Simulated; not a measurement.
The numbers below are computed, except where a source is named.
All-electron atom: In2+ in [Kr] 4d10 5s0.75 5d0.25 (fractional occupations, a model configuration). Code: a radial shooting solver on a logarithmic mesh with Libxc functionals. Model: scalar-relativistic Kohn-Sham, BP86, spin-polarised, spherical densities, point nucleus; open shells are filled with parallel spins first (spin-orbit coupling, left out, can overturn this in heavy ions).

Local quantities along the radius. ELF = 1/(1 + alpha^2) is the electron localisation function; alpha = (tau - tau_W)/tau_unif compares the Pauli kinetic energy density with that of the uniform gas (summed over spins). tau is taken from the large components.

r (bohr)    ELF    alpha
0.00295   0.999  0.02615
0.003998  0.999  0.02979
0.005418  0.999  0.03605
0.007342  0.998  0.04714
0.009951  0.995  0.06806
0.01338   0.988   0.1099
0.01813   0.958   0.2088
0.02457   0.826   0.4596
0.0333    0.491    1.019
0.04514   0.315    1.476
0.06068   0.484    1.033
0.08224   0.730   0.6077
0.1115    0.704   0.6483
0.1511    0.376    1.289
0.2047    0.405    1.212
0.2752    0.726   0.6141
0.373     0.706   0.6451
0.5056    0.217    1.898
0.6852    0.478    1.045
0.9286    0.768   0.5500
1.258     0.616   0.7904
1.692     0.311    1.490
2.293     0.154    2.340
3.108     0.079    3.409
4.212     0.018    7.396
5.708     0.008    10.88
7.675     0.002    24.39
10.4      0.000    127.5

On this mesh the ELF has minima near r = 0.045, 0.18, 0.59 bohr, which separate the shells, and maxima near 0.096 (0.76), 0.32 (0.77), 0.93 (0.77).

Self-consistent cycle (total energy in hartree, residual of the potential): 1: -5876.371546, 8e+00; 2: -5880.494992, 4e+00; 3: -5881.635864, 5e-01; 4: -5881.644664, 4e-01; 5: -5881.670113, 1e-02; 6: -5881.670316, 6e-03; 7: -5881.670309, 1e-04; 8: -5881.670304, 3e-04; 9: -5881.670304, 9e-05; 10: -5881.670304, 3e-05; 11: -5881.670304, 1e-05; 12: -5881.670304, 3e-07; 13: -5881.670304, 4e-08; 14: -5881.670304, 8e-09.

Timing: the calculation behind this took 0.33 s of wall time on one thread (processor not recorded).
